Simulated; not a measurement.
A set of 12 reactions (group exchange), with CCSD(T)/CBS values in kJ/mol:

| reaction | ΔE |
| --- | --- |
| `CCC[SiH2]Cl` + `C[CH]([AlH2])CN` → `C[CH]([AlH2])[SiH2]Cl` + `CCCCN` | -41.0 |
| `C[N]([GeH3])BF` + `CB1O[SiH2]1` → `CB1O[SiH]1[GeH3]` + `CNBF` | -18.7 |
| `BBCl` + `CBI` → `BBCBI` + HCl | 71.3 |
| `[CH3][GeH2][SiH2]Cl` + `F[SiH3]` → `F[SiH2][SiH2]Cl` + `[CH3][GeH3]` | 26.7 |
| `FC[SiH](F)CCl` + `[CH3][InH2]` → `[CH3][InH][CH2]Cl` + `FC[SiH2]F` | 14.4 |
| `OBO` + `C#CO` → `OBC#CO` + H₂O | 73.5 |
| `ClCC=[Se]` + `FB[SiH2]S` → `FB(CCl)[SiH2]S` + `C=[Se]` | -34.8 |
| `CO[SiH](N)O[SiH3]` + `C=CC(=O)O` → `C=C[SiH](N)OC` + `O=C(O)O[SiH3]` | 131.5 |
| `NCBCl` + CH₄ → `CBCl` + CH₃NH₂ | 2.3 |
| `C[CH2][Ga]([CH3])[Cl]` + `C#N` → `[CH3][Ga]([Cl])[C]#N` + `CC` | -55.0 |
| `C[SiH2][O][GeH3]` + `[SiH3]S` → `C[SiH2][SiH2]S` + `[OH][GeH3]` | 107.6 |
| `CC[SiH](F)[AlH2]` + `O[SiH2]S` → `O[SiH]([AlH2])S` + `CC[SiH2]F` | -15.4 |

Gas-phase electronic energies from the program, PBE0-D4/def2-TZVP geometries. CBS: MP2 limit from def2 TZ/QZ plus the TZ coupled-cluster correction, frozen cores. This one scheme is used for every species. DFT in def2-TZVPP. Elements past krypton have def2 core potentials. For Ga, Ge, I, In, Se outer-core shells are correlated without core-valence functions, which leaves a few kJ/mol of doubt a bond. Scalar relativity is left out up to krypton. One conformer a species, not always the lowest. Close contacts that the SMILES don't draw, and that count in the energies: Cl···Al 2.56 Å in `C[CH]([AlH2])[SiH2]Cl`; S···Al 2.49 Å in `O[SiH]([AlH2])S`.

(1) Give the mean, mean absolute and largest difference (level minus CCSD(T)/CBS, kJ/mol) for: r2SCAN-D4, PBE0-D4, ωB97M-V, B2PLYP, r2SCAN, PBE0, HF/def2-TZVPP, MP2/def2-TZVPP, SCS-MP2/def2-TZVPP, CCSD/def2-TZVPP, CCSD(T)/def2-TZVPP, HF/def2-QZVPP, HF/CBS(def2), MP2/CBS(def2). (Estimate.)

The largest T1 diagnostic in the set is 0.015, for `C=CC(=O)O` (customary mark 0.02).

CCSD(T)/CBS is a level of theory with its own doubt, and the functionals carry their triple-zeta basis error, so these figures describe this set and don't rank the functionals.

## Answers

(1) Computed: 
```json
{"level": "r2SCAN-D4", "mean": "-3.0", "mean absolute": "5.2", "largest": "-10.3"}
{"level": "PBE0-D4", "mean": "-4.7", "mean absolute": "7.0", "largest": "-19.1"}
{"level": "ωB97M-V", "mean": "-0.5", "mean absolute": "4.3", "largest": "12.3"}
{"level": "B2PLYP", "mean": "1.3", "mean absolute": "3.9", "largest": "-9.6"}
{"level": "r2SCAN", "mean": "-2.9", "mean absolute": "5.3", "largest": "-10.1"}
{"level": "PBE0", "mean": "-4.4", "mean absolute": "7.2", "largest": "-16.9"}
{"level": "HF/def2-TZVPP", "mean": "7.9", "mean absolute": "13.9", "largest": "29.3"}
{"level": "MP2/def2-TZVPP", "mean": "1.1", "mean absolute": "3.3", "largest": "8.6"}
{"level": "SCS-MP2/def2-TZVPP", "mean": "2.6", "mean absolute": "4.6", "largest": "12.0"}
{"level": "CCSD/def2-TZVPP", "mean": "1.4", "mean absolute": "3.6", "largest": "-8.5"}
{"level": "CCSD(T)/def2-TZVPP", "mean": "0.0", "mean absolute": "2.4", "largest": "-7.2"}
{"level": "HF/def2-QZVPP", "mean": "8.2", "mean absolute": "14.4", "largest": "31.6"}
{"level": "HF/CBS(def2)", "mean": "8.3", "mean absolute": "14.5", "largest": "31.9"}
{"level": "MP2/CBS(def2)", "mean": "1.2", "mean absolute": "2.9", "largest": "5.2"}
```

Wall-clock times of runs on species here (2 to 16 atoms): PBE0-D4/def2-TZVPP single point (48 runs), 0.2 to 21 s each on 2 to 4 threads, plus one NVIDIA H100 GPU for 3 of the runs; B97M-V/def2-TZVPP single point (35 runs), 0.55 to 15 s each on 2 to 4 threads, plus one NVIDIA H100 GPU for one of the runs; wB97M-V/def2-TZVPP single point (48 runs), 0.55 to 26 s each on 2 to 4 threads, plus one NVIDIA H100 GPU for 3 of the runs; PBE0-D4/def2-TZVP relaxation (48 runs), 0.65 to 98 s each on 2 to 4 threads, plus one NVIDIA H100 GPU for 4 of the runs; MP2/def2-QZVPP single point (35 runs), 4.9 to 40 s each on 2 to 4 threads, plus one NVIDIA H100 GPU for 3 of the runs; PBE0-D4/def2-TZVP vibrational analysis (35 runs), 0.8 s to 2.8 min each on 2 to 4 threads, plus one NVIDIA H100 GPU for 2 of the runs. They ran on various AMD EPYC, Arm Neoverse and Intel Xeon processors (where recorded). Some hosts and some GPUs were shared, so the times are rough. The program was a development build.
